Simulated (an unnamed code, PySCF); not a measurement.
ammonia borane (H$_{6}$BN), singlet, geometry from GFN2-xTB, with bond 6-2 at 1.8 times its length. Base run: CASSCF(2,4)/cc-pVDZ (PySCF).

The PySCF input:
```python
from pyscf import gto, scf, mcscf
import numpy

mol = gto.M(
    atom='''
B    -0.914349    0.116302   -0.019613
N     0.730432   -0.092908    0.015668
H    -1.313250   -0.629615   -0.857508
H    -1.084705    1.262016   -0.295112
H    -1.295271   -0.162636    1.073398
H     1.086312   -1.831565    0.432839
H     1.119424    0.524376    0.718129
H     1.104377    0.133537   -0.897947
''',
    basis='cc-pvdz',
    charge=0,
    spin=0,
    verbose=4,
)

mf = scf.RHF(mol)
mf.kernel()
mc = mcscf.CASSCF(mf, 4, 2)
mc.fix_spin_(ss=0.0)
mc.kernel()
occ = numpy.linalg.eigvalsh(mc.fcisolver.make_rdm1(mc.ci, mc.ncas, mc.nelecas))[::-1]
ss = mc.fcisolver.spin_square(mc.ci, mc.ncas, mc.nelecas)[0]
print('natural occupations', occ.round(4), ' <S^2>', round(ss, 4))
```

Programs used: unnamed code, PySCF; a row that names a program was run with it.

Each row names what was changed in the base input (with any setting that the change needs).

```tsv
change	ΔE vs base (mEh)	natural occupations	<S^2> of the state
base	0.000	1.79 0.21 0.00 0.00	0.00
correction = SC-NEVPT2	-273.7	1.79 0.21 0.00 0.00	0.00
code = unnamed; correction = SC-NEVPT2, all electrons	-273.7	-	-
conv_tol = 1e-5	0.000	1.79 0.21 0.00 0.00	0.00
active space = 4 electrons, 6 orbitals	___	___	0.00
state_average = 2 states	___	-	-
active space = 2 electrons, 3 orbitals	0.831	1.79 0.21 0.00	0.00
active space = 8 electrons, 6 orbitals	___	___	0.00
orbitals = fixed (CASCI); correction = SC-NEVPT2	-259.4	2.00 0.00 0.00 0.00	0.00
fix_spin_ = off	0.000	1.79 0.21 0.00 0.00	0.00
start = MP2 natural orbitals	0.000	1.79 0.21 0.00 0.00	0.00
```

**Question.** Fill in the missing entries.

**Answer.** 
- active space = 4 electrons, 6 orbitals, ΔE vs base (mEh): -9.439
- active space = 4 electrons, 6 orbitals, natural occupations: 1.99 1.79 0.21 0.01 0.01 0.00
- state_average = 2 states, ΔE vs base (mEh): 64.909
- active space = 8 electrons, 6 orbitals, ΔE vs base (mEh): -20.868
- active space = 8 electrons, 6 orbitals, natural occupations: 2.00 2.00 1.98 1.80 0.20 0.02

Active orbitals are taken around the Fermi level unless the row says otherwise; CASSCF can end in different local minima, and two programs can end on different orbitals. State-averaged rows give the lowest state.
